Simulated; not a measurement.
Name a neutral molecule of C, Ge, N, Si and H with HOMO–LUMO gap (B3LYP/def2-TZVPP) between 5.65 and 5.95 eV and HOMO–LUMO gap (ωB97M-V/def2-TZVPP) between 10.15 and 10.45 eV (PBE0-D4/def2-TZVP geometry).

`[GeH3][SiH]1CN1` (5.81 eV, 10.20 eV); `C1[NH][GeH2][SiH2]1` (5.91 eV, 10.35 eV). Other molecules can fit too; these were computed, each in one conformer that needn't be the lowest.

B3LYP here is the variant with VWN-RPA as its local correlation; programs differ in this.

Wall time of a run on species here: PBE0-D4/def2-TZVP vibrational analysis, 6.3 min. It ran on 4 threads (processor not recorded). Development build of the program.
